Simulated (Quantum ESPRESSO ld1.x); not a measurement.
U19+, 73 electrons, occupied as [Xe] 4f14 5d5.

Method: scalar-relativistic Kohn-Sham, LDA (Slater exchange, Perdew-Zunger correlation), spin-polarised, spherical densities, point nucleus; open shells are filled with parallel spins first; computed with ld1.x of Quantum ESPRESSO 7.5.

Energy parts (hartree):
| part | energy |
|---|---|
| total | -27843.824 |
| kinetic | 32801.914 |
| electron-nucleus | -69478.365 |
| Hartree | 9275.488 |
| exchange-correlation | -442.862 |

Orbitals (lengths in bohr, moments of r in powers of bohr; r(max) is where P^2 peaks):
orbital  occ.  eigenvalue (hartree)      <r^2>  <1/r>  r(max)       <r^4>
1s up       1              -4278.63  0.0002615  123.0  0.0081   1.955e-07
1s down     1              -4278.63  0.0002615  123.0  0.0081   1.955e-07
2s up       1              -812.046   0.003908  28.96   0.048  0.00002678
2s down     1              -812.000   0.003908  28.96   0.048  0.00002678
2p up       3              -676.945   0.003497  24.15   0.041  0.00002442
2p down     3              -676.905   0.003497  24.15   0.041  0.00002442
3s up       1              -215.852    0.02503  10.67   0.136   0.0009447
3s down     1              -215.826    0.02503  10.67   0.136   0.0009445
3p up       3              -178.366    0.02685  9.320   0.140    0.001127
3p down     3              -178.340    0.02685  9.320   0.140    0.001127
3d up       5              -145.953    0.02234  8.651   0.114   0.0008690
3d down     5              -145.917    0.02234  8.650   0.114   0.0008689
4s up       1              -65.5653     0.1152  4.668   0.303     0.01897
4s down     1              -65.5200     0.1152  4.668   0.303     0.01895
4p up       3              -53.2874     0.1344  4.105   0.326     0.02627
4p down     3              -53.2416     0.1343  4.106   0.326     0.02620
4d up       5              -40.9853     0.1460  3.715   0.328     0.03266
4d down     5              -40.9321     0.1457  3.716   0.328     0.03249
4f up       7              -27.9543     0.1436  3.381   0.284     0.03622
4f down     7              -27.8980     0.1430  3.385   0.284     0.03578
5s up       1              -25.0452     0.4678  2.170   0.623      0.3007
5s down     1              -24.8448     0.4655  2.179   0.623      0.2982
5p up       3              -21.0125     0.5709  1.912   0.685      0.4503
5p down     3              -20.7887     0.5692  1.918   0.685      0.4487
5d up       5              -16.6600     0.7094  1.674   0.760      0.7080
5d down     0              -16.4275     0.7102  1.675   0.754      0.7119

The highest occupied level is 5d up at -453.34 eV. Spin moment in Bohr magnetons: 5.

The run behind this took 0.94 s (wall time) on one thread (processor not recorded).
